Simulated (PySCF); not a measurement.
Ranking problems on computed properties.

Species are written as SMILES; each is one conformer at its optimised geometry, gas phase, non-relativistic unless stated; the electronic structure was computed with PySCF and density fitting.

The conformers computed, where there is a choice (atom-mapped SMILES and torsion angles):
- `[CH2:1][CH2:2][Si@H:3]([OH:4])[O:5][CH3:6]`: C1–C2–Si3–O4 -57°, C2–Si3–O5–C6 171°, H–O4–Si3–C2 49°
- `[CH:1]#[C:2][C:3](=[CH2:4])[O:5][CH2:6][CH3:7]`: C2–C3–O5–C6 180°, C3–O5–C6–C7 180°
- `[CH3:1][C:2]1[CH2:3][CH2:4][C@@H:5]1[CH2:6][F:7]`: C4–C5–C6–F7 74°
- `[CH2:1]=[C:2]([F:3])[CH2:4][N:5][CH3:6]`: C1–C2–C4–N5 -7°, C2–C4–N5–C6 175°
- `[CH2:1][CH2:2][C:3]1([F:4])[CH2:5][O:6][CH2:7]1`: C1–C2–C3–F4 -178°
- `[CH2:1]=[C:2]=[C:3]=[C:4]([CH3:5])[CH2:6][OH:7]`: C3–C4–C6–O7 111°, H–O7–C6–C4 -61°
- `[CH3:1][C:2]([S-:3])[C:4]([F:5])=[C:6]([F:7])[F:8]`: C1–C2–C4–F5 3°

The conformers of `C=C[C@@H]1[CH]N[Si@@H](C)N1` [doublet state] aren't listed.

(1) Rank by smallest rotational constant, lowest first (GFN2-xTB).
A. `C([CH2])[Si@@H](OC)O` [radical]
B. `C=C(F)C[N]C` [radical]
C. `C1(C[CH2])(F)COC1` [radical]
D. `C#CC(=C)OCC`
E. `C[C]([S-])C(F)=C(F)F` [radical]
F. `C[Si@H]1[CH]CC=C1` [radical]
G. `C=C=C=C(C)CO`
H. `C([C@@H]1[C](CC1)C)F` [radical]

(2) By how much do the two ends of that ranking differ?

(3) Rank by isotropic g value, highest first (unrestricted B3LYP/pcH-1, mean-field spin–orbit at GFN2-xTB geometries).
A. `C[C]([S-])C(F)=C(F)F` [radical]
B. `C=C[C@@H]1[CH]N[Si@@H](C)N1` [radical]
C. `C=C(F)C[N]C` [radical]
D. `[CH2]CC1(F)COC1` [radical]

## Answers

(1) E (0.860 GHz), G (1.139 GHz), D (1.213 GHz), H (1.368 GHz), A (1.443 GHz), B (1.619 GHz), F (1.853 GHz), C (1.964 GHz).

(2) By 1.104 GHz, between `[CH2]CC1(F)COC1` [doublet state] and `C[C]([S-])C(F)=C(F)F` [charge -1 and doublet state].

(3) A (2.00860), C (2.00446), B (2.00282), D (2.00269).

Timing: 9 timed runs behind this (inputs of 11 to 19 atoms) needed 28 s to 1.7 min of wall time each (median 55 s), on one thread of various Arm Neoverse processors (where recorded). Some hosts were shared with other jobs.
